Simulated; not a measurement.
`CC1NB1N` and `CC1BN1` differ in one atom or group.

PBE0-D4/def2-TZVP geometries, multiplicity 1. Each molecule was computed in one conformer, which needn't be the lowest.

```csv
property,`CC1NB1N`
HOMO–LUMO gap (ωB97M-V/def2-TZVPP) / eV,11.07
LUMO energy (B3LYP/def2-TZVPP) / eV,0.48
HOMO energy (PBE0/def2-TZVPP) / eV,-6.67
HOMO energy (B3LYP/def2-TZVPP) / eV,-6.45
size of the dipole moment (PBE/def2-TZVPP) / D,1.86
size of the dipole moment (B3LYP/def2-TZVPP) / D,1.88
```

(1) What does the change do to each property? (Estimate.)

Results:

(1) The calculation gave: 
```json
{"property": "HOMO–LUMO gap (ωB97M-V/def2-TZVPP) / eV", "`CC1BN1`": "11.77", "shift": "0.70"}
{"property": "LUMO energy (B3LYP/def2-TZVPP) / eV", "`CC1BN1`": "-0.05", "shift": "-0.53"}
{"property": "HOMO energy (PBE0/def2-TZVPP) / eV", "`CC1BN1`": "-7.50", "shift": "-0.83"}
{"property": "HOMO energy (B3LYP/def2-TZVPP) / eV", "`CC1BN1`": "-7.30", "shift": "-0.85"}
{"property": "size of the dipole moment (PBE/def2-TZVPP) / D", "`CC1BN1`": "1.17", "shift": "-0.69"}
{"property": "size of the dipole moment (B3LYP/def2-TZVPP) / D", "`CC1BN1`": "1.05", "shift": "-0.83"}
```

With PBE0 the HOMO falls by 0.83 eV and the LUMO falls by 0.63 eV, so the gap widens by about 0.20 eV. PBE moves the HOMO by -0.87 eV and ωB97M-V by -0.78 eV. Dipoles are sizes alone; their direction can turn.

B3LYP here is the variant with VWN-RPA as its local correlation; programs differ in this.

Positive LUMOs are unbound, so they and the gaps depend on the basis.

Wall times of runs on species here (10 to 12 atoms): PBE0-D4/def2-TZVPP single point (2 runs), 2.8 to 6 s each on 2 to 4 threads; B97M-V/def2-TZVPP single point, 11 s on 2 threads; wB97M-V/def2-TZVPP single point (2 runs), 12 to 21 s each on 2 to 4 threads; PBE0-D4/def2-TZVP relaxation (2 runs), 19 to 68 s each on 2 to 4 threads; PBE0-D4/def2-TZVP vibrational analysis, 2.2 min on 2 threads. They ran on AMD EPYC 7571 or Arm Neoverse V1. The hosts were shared, and the program was a development build.
